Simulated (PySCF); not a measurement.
An unknown gives this computed stick spectrum. The calculation used TDDFT CAM-B3LYP/def2-SVPD, vertical, gas phase, core orbitals frozen in the response in PySCF 2.14.0, density-fitted response routines. Geometries: GFN2-xTB, one conformer each.

```tsv
state	ν̃ (cm⁻¹)	f	main configurations (H = HOMO, L = LUMO)
S1	26180	0.0003	H→L (96%)
S2	51900	0.0024	H-1→L (96%)
S3	53120	0.0055	H→L+2 (80%), H→L+3 (11%)
S4	54030	0.048	H→L+1 (93%)
S5	61620	0.018	H-1→L+1 (40%), H→L+3 (17%), H-2→L (12%)
S6	63130	0.039	H-2→L (58%), H-1→L+1 (13%), H-3→L (11%)
S7	63850	0.020	H→L+5 (37%), H→L+6 (21%), H→L+3 (12%)
S8	64640	0.041	H→L+4 (26%), H→L+3 (23%), H→L+7 (13%)
```

Triplets computed (Tamm–Dancoff): 2.57, 5.76, 6.33 eV.

Orbital energies (eV): HOMO-3 -11.83, HOMO-2 -11.16, HOMO-1 -10.10, HOMO -8.71, LUMO -0.61, LUMO+1 1.01, LUMO+2 1.10.

Question: Which structure fits?
A. `FCCC1COC1`
B. `CC[C@H](C)C(=O)F`
C. `CCCCC(=O)F`
D. `C[C@@H](F)[SiH2]C=O`

Answer: D. Its S1, at 3.25 eV, is the lowest among the candidates; the nearest of the others has S1 at 5.97 eV. S1 is HOMO→LUMO (96%). Löwdin shares by element: HOMO oxygen 48%, carbon 21% or more, silicon 12%, hydrogen 10% or more; LUMO carbon 40% or more, oxygen 34%, silicon 13%, hydrogen 6% or more. At the same level the other candidates give, for their lowest levels:
- `CC[C@H](C)C(=O)F`: 5.97 eV (f 0.004); 8.51 eV (f 0.048); 8.59 eV (f 0.010); 8.66 eV (f 0.016); 8.83 eV (f 0.025); T1 5.38 eV; HOMO -10.28, LUMO 0.70 eV
- `CCCCC(=O)F`: 6.01 eV (f 0.002); 8.56 eV (f 0.062); 8.65 eV (f 0.006); 8.71 eV (f 0.015); 8.86 eV (f 0.047); T1 5.42 eV; HOMO -10.42, LUMO 0.58 eV
- `FCCC1COC1`: 6.94 eV (f 0.003); 7.41 eV (f 0.023); 7.68 eV (f 0.001); 7.83 eV (f 0.004); 8.49 eV (f 0.017); T1 6.62 eV; HOMO -8.78, LUMO 1.28 eV

Conformer computed: `[CH3:1][C@@H:2]([F:3])[SiH2:4][CH:5]=[O:6]`: C1–C2–Si4–C5 63°, C2–Si4–C5–O6 -6°.

Without π bonds the low states are Rydberg-like; a valence basis with one diffuse set may place them up to an eV too high.

Time and hardware: 4 timed runs behind this (TDDFT CAM-B3LYP/def2-SVPD; inputs of 13 to 16 atoms) took 51 s to 2.2 min of wall time each, on one thread of Arm Neoverse V1 or Arm Neoverse V2 (where recorded). Some hosts were shared with other jobs, which can slow a run.
